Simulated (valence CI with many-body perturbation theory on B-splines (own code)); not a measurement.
Which ion has this spectrum?

A relativistic CI+MBPT calculation for an atom or ion with 66 electrons gives these levels (cm⁻¹):

```csv
J,Parity,E,g
2,even,0,1.34
0,even,49384,
1,even,834640,1.50
2,even,858621,1.15
2,odd,980618,1.05
0,odd,995366,
1,odd,999000,1.13
3,odd,1002003,1.10
4,odd,1138810,1.26
2,odd,1156847,1.25
3,odd,1215807,1.20
1,odd,1235190,1.05
2,odd,1498086,1.48
1,odd,1564648,1.18
```

The energies are calculated, and their last digits are not significant.

**Question.** Which is it?
A. Am29+
B. Cf32+
C. Bk31+
D. Fm34+

**Answer.** B. Cf32+, ground level (5s^2 5p1/2^2 5p3/2^2) J=2.

Run time: the calculation behind this took 7 min of wall time on one thread of Intel Xeon at 2.3 GHz. The host was shared with other jobs, which can slow a run.
